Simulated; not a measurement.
Consider the substitution at a C–Cl bond: `C[SiH](Cl)CCl` + NH₃ → `C[SiH](Cl)CN` + HCl.

Calculated with an electronic-structure code (gas phase, PBE0-D4/def2-TZVP geometries, no zero-point term in ΔE). CCSD(T)/CBS is the MP2 limit (def2-TZVPP, def2-QZVPP) plus CCSD(T) − MP2 in def2-TZVPP, frozen cores. This one scheme is used for every species. DFT in def2-TZVPP. B3LYP here is the variant with VWN-RPA as its local correlation; programs differ in this. Each species was taken in one conformer, which may not be the lowest.

```tsv
level	ΔE (kcal/mol)	difference from CCSD(T)/CBS
PBE-D4	5.2	-0.3
r2SCAN-D4	5.5	0.0
B3LYP-D4	5.1	-0.4
ωB97X-V	4.6	-0.9
ωB97M-V	5.0	-0.5
B2PLYP	5.3	-0.2
PBE	5.2	-0.3
B3LYP	5.1	-0.4
HF/def2-TZVPP	4.6	-0.9
SCS-MP2/def2-TZVPP	5.1	-0.4
CCSD(T)/def2-TZVPP	4.6	-0.9
HF/def2-QZVPP	4.6	-0.9
SCS-MP2/def2-QZVPP	5.6	0.1
HF/CBS(def2)	4.6	-0.9
MP2/CBS(def2)	6.2	0.7
CCSD/CBS(def2)	5.1	-0.4
CCSD(T)/CBS	5.5	0
```

Largest T1 diagnostic among the species: 0.009.

CCSD(T)/CBS has its own doubt, a few kJ/mol and more with outer-core shells, so smaller differences from it don't rank the levels.

Wall-clock times of runs on species here (2 to 13 atoms): B97M-V/def2-TZVPP single point (2 runs), 0.7 to 1.2 s each on 2 threads; CCSD(T)/def2-TZVPP single point (4 runs), 0.25 s to 3.6 min each on 2 to 4 threads. They ran on AMD EPYC 7R13 or Arm Neoverse V2 (where recorded). Some hosts were shared with other jobs. The program was a development build.
